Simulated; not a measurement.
Isolated molecules relaxed with PBE0-D4/def2-TZVP; ΔE leaves out vibrations. CCSD(T)/CBS adds triple-zeta CCSD(T) − MP2 to the extrapolated MP2 energy (def2 sets, frozen cores). This one scheme is used for every species. DFT in def2-TZVPP. For Ge outer-core shells are correlated without core-valence functions, which leaves a few kJ/mol of doubt a bond. Scalar relativity is left out up to krypton. One conformer a species, not always the lowest.

Consider the hydrogenolysis of a C–C bond: `FC[CH](Cl)[GeH3]` + H₂ → `Cl[CH2][GeH3]` + fluoromethane.

`FC[CH](Cl)[GeH3]`:

Cartesian coordinates in Å:
```
F 0.552 -2.206 1.269
C -0.077 -1.353 0.387
C 0.471 0.040 0.494
Cl 0.104 0.753 2.092
Ge -0.256 1.243 -0.900
H -1.149 -1.374 0.603
H 0.099 -1.735 -0.626
H 1.559 0.014 0.413
H 0.105 0.683 -2.288
H -1.780 1.308 -0.740
H 0.371 2.627 -0.704
```

H₂:

```xyz
2

H    -0.024   -0.366    0.068
H     0.024    0.366   -0.068
```

`Cl[CH2][GeH3]`:

Cartesian coordinates in Å:
```
Cl 0.950 -1.285 -1.608
C 0.223 0.202 -0.950
Ge -0.274 -0.046 0.936
H 0.953 1.003 -1.060
H -0.650 0.439 -1.557
H -1.295 -1.187 1.036
H 0.986 -0.388 1.742
H -0.894 1.261 1.461
```

`CF`:

```xyz
5

C    -0.016   -0.001    0.059
F     0.355    0.021   -1.266
H     0.652   -0.669    0.606
H    -1.045   -0.361    0.135
H     0.054    1.010    0.466
```

| level | ΔE (kcal/mol) |
| --- | --- |
| PBE0-D4 | -10.9 |
| ωB97X-V | -10.7 |
| HF/def2-TZVPP | -17.5 |
| MP2/def2-QZVPP | -9.3 |

Problem. What does CCSD(T)/CBS give? (Estimate.)

Solution. The program gave: -10.3 kcal/mol. The listed levels differ from it by -0.6, -0.4, -7.2, 1.0 kcal/mol.

Largest T1 diagnostic among the species: 0.011.

In def2-TZVPP, CCSD(T) changes the Hartree–Fock value by +6.9 kcal/mol (the triples alone add +1.4 kcal/mol) and MP2 changes it by +8.0 kcal/mol. The D4 term adds +2.8 kcal/mol with B3LYP and +1.5 kcal/mol with PBE0; it sums over pairs of atoms, weighted by their polarisabilities, and B3LYP, whose exchange is more repulsive, gets the larger term.

B3LYP here is the variant with VWN-RPA as its local correlation; programs differ in this.

CCSD(T)/CBS has its own doubt, a few kJ/mol and more with outer-core shells, so smaller differences from it don't rank the levels.

Wall-clock times of runs on species here (2 to 11 atoms): PBE0-D4/def2-TZVPP single point (4 runs), 0.05 to 6.5 s each on 2 threads; wB97X-V/def2-TZVPP single point (4 runs), 0.15 to 14 s each on 2 threads; CCSD(T)/def2-QZVPP single point (2 runs), 0.15 to 16 s each on 2 threads; MP2/def2-QZVPP single point (2 runs), 6 to 20 s each on 2 threads, plus one NVIDIA H100 GPU for one of the runs. They ran on AMD EPYC 7R13 or Arm Neoverse V1 (where recorded). Some hosts and some GPUs were shared, so the times are rough. The program was a development build.
